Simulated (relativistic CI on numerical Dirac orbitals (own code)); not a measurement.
Level scheme of Rn L

Computed by Dirac-Coulomb-Breit CI, orbitals from a KLI potential per configuration, a model potential for QED, unscaled Slater integrals (own radial code, finite nucleus).

Configuration list (outside the closed core [Ar] 3d10): 4s²4p⁶4d, 4s²4p⁶4f, 4s²4p⁵4d², 4s²4p⁵4d4f, 4s4p⁶4d², 4s4p⁶4d4f, 4s²4p⁶5s, 4s²4p⁶5p, 4s²4p⁶5d, 4p⁶4d²4f, 4s²4p⁵4d5s, 4s²4p⁶5f, 4s²4p⁵4d5p, 4s4p⁶4f5s, 4s²4p⁶5g, 4s²4p⁵4d5d, 4s4p⁶4d5s, 4p⁶4d³, 4p⁵4d⁴, 4p⁵4d³4f, 4p⁶4d4f², 4p⁶4f³, 4p⁵4d²4f², 4p⁵4d4f³, 4p⁶4f²5s, 4s4p⁶4f², 4s4p⁵4f³, 4s4p⁶4f5p, 4s4p⁵4f²5p, 4p⁶4f²5p. Double excitations out of closed p, d and f shells are left out; levels of such configurations are missing from the list, as are those of other unlisted configurations, and high levels can miss mixing partners. These lack a partner that the ground configuration has and come out too high: 4s²4p⁵4d5s, 4s²4p⁵4d5p, 4s²4p⁵4d5d, 4s²4p⁶5d, 4s²4p⁶5f.

The lowest level is 4s²4p⁶4d ²D3/2, with 100 % of that term; Hund's rules for 4s²4p⁶4d give ²D with J = 3/2, in agreement.

| No. | Configuration | Term | J | E (eV) | % | Landé g | jj configuration (%) |
| --- | --- | --- | --- | --- | --- | --- | --- |
| 1 | 4s²4p⁶4d | ²D | 3/2 | 0.000 | 100 | 0.792 | 4d3/2 (100) |
| 2 | 4s²4p⁶4d | ²D | 5/2 | 42.800 | 100 | 1.194 | 4d5/2 (100) |
| 3 | 4p⁵4d²(3F) | ⁴D° | 3/2 | 197.096 | 39 | 0.967 | 4p3/2^3 4d3/2^2 (99) |
| 4 | 4p⁵4d²(3F) | ⁴D° | 1/2 | 198.465 | 83 | 0.140 | 4p3/2^3 4d3/2^2 (93) |
| 5 | 4p⁵4d²(3F) | ⁴F° | 5/2 | 201.628 | 34 | 1.011 | 4p3/2^3 4d3/2^2 (97) |
| 6 | 4p⁵4d²(3F) | ²G° | 7/2 | 203.363 | 34 | 1.020 | 4p3/2^3 4d3/2^2 (99) |
| 7 | 4p⁵4d²(1S) | ²P° | 3/2 | 213.766 | 31 | 1.331 | 4p3/2^3 4d3/2^2 (97) |
| 8 | 4p⁵4d²(3F) | ⁴D° | 5/2 | 236.177 | 48 | 1.287 | 4p3/2^3 4d3/2 4d5/2 (99) |
| 9 | 4p⁵4d²(3F) | ⁴G° | 9/2 | 239.944 | 70 | 1.171 | 4p3/2^3 4d3/2 4d5/2 (100) |
| 10 | 4p⁵4d²(3F) | ⁴F° | 7/2 | 240.857 | 40 | 1.258 | 4p3/2^3 4d3/2 4d5/2 (97) |
| 11 | 4p⁵4d²(3F) | ⁴D° | 3/2 | 243.546 | 45 | 1.091 | 4p3/2^3 4d3/2 4d5/2 (96) |
| 12 | 4p⁵4d²(3P) | ⁴P° | 5/2 | 244.123 | 38 | 1.206 | 4p3/2^3 4d3/2 4d5/2 (98) |
| 13 | 4p⁵4d²(1G) | ²H° | 11/2 | 245.569 | 69 | 1.141 | 4p3/2^3 4d3/2 4d5/2 (98) |
| 14 | 4p⁵4d²(3F) | ²G° | 7/2 | 246.521 | 45 | 1.067 | 4p3/2^3 4d3/2 4d5/2 (99) |
| 15 | 4p⁵4d²(3P) | ²S° | 1/2 | 249.283 | 33 | 1.639 | 4p3/2^3 4d3/2 4d5/2 (99) |
| 16 | 4p⁵4d²(1G) | ²F° | 7/2 | 252.429 | 34 | 1.145 | 4p3/2^3 4d3/2 4d5/2 (98) |
| 17 | 4p⁵4d²(3P) | ⁴D° | 5/2 | 253.008 | 44 | 1.228 | 4p3/2^3 4d3/2 4d5/2 (98) |
| 18 | 4p⁵4d²(3P) | ⁴S° | 3/2 | 254.696 | 34 | 1.435 | 4p3/2^3 4d3/2 4d5/2 (98) |
| 19 | 4p⁵4d²(1G) | ²G° | 9/2 | 255.776 | 62 | 1.104 | 4p3/2^3 4d3/2 4d5/2 (98) |
| 20 | 4p⁵4d²(1G) | ²F° | 5/2 | 261.264 | 54 | 0.876 | 4p3/2^3 4d3/2 4d5/2 (62) |
| 21 | 4p⁵4d²(3F) | ²D° | 3/2 | 270.485 | 41 | 0.861 | 4p3/2^3 4d3/2 4d5/2 (94) |
| 22 | 4p⁵4d²(3P) | ²P° | 1/2 | 279.104 | 73 | 0.657 | 4p3/2^3 4d3/2 4d5/2 (89) |
| 23 | 4p⁵4d²(3F) | ⁴G° | 11/2 | 282.640 | 69 | 1.210 | 4p3/2^3 4d5/2^2 (98) |
| 24 | 4p⁵4d²(1D) | ²F° | 7/2 | 283.680 | 34 | 1.201 | 4p3/2^3 4d5/2^2 (67) |
| 25 | 4p⁵4d²(1D) | ²D° | 5/2 | 286.206 | 53 | 1.209 | 4p3/2^3 4d5/2^2 (99) |
| 26 | 4p⁵4d²(3F) | ⁴F° | 9/2 | 288.890 | 47 | 1.192 | 4p3/2^3 4d5/2^2 (98) |
| 27 | 4p⁵4d²(1D) | ²P° | 1/2 | 294.048 | 57 | 1.124 | 4p3/2^3 4d5/2^2 (97) |
| 28 | 4p⁵4d²(1D) | ²F° | 7/2 | 297.423 | 39 | 1.201 | 4p3/2^3 4d5/2^2 (76) |
| 29 | 4s²4p⁶4f | ²F° | 5/2 | 302.879 | 62 | 0.871 | 4f5/2 (62) |
| 30 | 4p⁵4d²(1S) | ²P° | 3/2 | 306.338 | 58 | 1.275 | 4p3/2^3 4d5/2^2 (99) |
| 31 | 4s²4p⁶4f | ²F° | 7/2 | 316.086 | 41 | 1.123 | 4p3/2^3 4d5/2^2 (51) |
| 32 | 4p⁵4d²(3P) | ²P° | 3/2 | 318.387 | 51 | 1.307 | 4p3/2^3 4d5/2^2 (93) |
| 33 | 4p⁵4d²(3F) | ²D° | 5/2 | 320.660 | 49 | 1.154 | 4p3/2^3 4d5/2^2 (91) |
| 34 | 4p⁵4d²(3F) | ⁴G° | 5/2 | 410.258 | 47 | 0.754 | 4p1/2 4p3/2^4 4d3/2^2 (97) |
| 35 | 4p⁵4d²(1S) | ²P° | 1/2 | 433.215 | 55 | 0.645 | 4p1/2 4p3/2^4 4d3/2^2 (97) |
| 36 | 4p⁵4d²(3F) | ²D° | 3/2 | 440.348 | 60 | 0.771 | 4p1/2 4p3/2^4 4d3/2^2 (94) |
| 37 | 4p⁵4d²(3F) | ⁴G° | 7/2 | 447.322 | 48 | 1.014 | 4p1/2 4p3/2^4 4d3/2 4d5/2 (100) |
| 38 | 4s²4p⁵4d² | ²D° | 5/2 | 448.495 | 27 | 1.057 | 4p1/2 4p3/2^4 4d3/2 4d5/2 (99) |
| 39 | 4p⁵4d²(3P) | ⁴D° | 3/2 | 451.000 | 41 | 1.171 | 4p1/2 4p3/2^4 4d3/2 4d5/2 (97) |
| 40 | 4p⁵4d²(3P) | ⁴P° | 1/2 | 451.765 | 46 | 1.752 | 4p1/2 4p3/2^4 4d3/2 4d5/2 (100) |
| 41 | 4p⁵4d²(1G) | ²H° | 9/2 | 454.656 | 51 | 1.020 | 4p1/2 4p3/2^4 4d3/2 4d5/2 (99) |
| 42 | 4s²4p⁵4d4f | ⁴G | 5/2 | 470.280 | 86 | 0.614 | 4p3/2^3 4d3/2 4f5/2 (98) |
| 43 | 4p⁵4d²(3F) | ²D° | 5/2 | 475.100 | 44 | 1.145 | 4p1/2 4p3/2^4 4d3/2 4d5/2 (97) |
| 44 | 4p⁵4d²(1G) | ²F° | 7/2 | 476.475 | 56 | 1.142 | 4p1/2 4p3/2^4 4d3/2 4d5/2 (93) |
| 45 | 4p⁵4d²(3P) | ²P° | 3/2 | 478.832 | 49 | 1.315 | 4p1/2 4p3/2^4 4d3/2 4d5/2 (97) |

Energies count from the lowest computed level; ° marks odd parity. Percentages are summed over parent terms; the parents shown are those of the largest component, closed shells are left out there. Filled j subshells are mostly left out of the jj labels.

The mean weight of the leading LS term, summed over parents, in these 45 levels is 52 %, and that of the leading jj configuration (from the same eigenvectors) 94 %, so jj coupling describes them better and the LS labels are nominal.

At this charge energies of transitions that change n are usually good to better than 1 %, and those within a shell (Δn = 0) to a few per cent.

LS names give the leading component of a level, which can be under half, so a name can repeat, a term be missing and a line seem to break the LS rules.

Cost: the run behind this took 12 s on one thread of Intel Xeon 6975P-C (Granite Rapids). The host was shared with other jobs, which can slow a run.
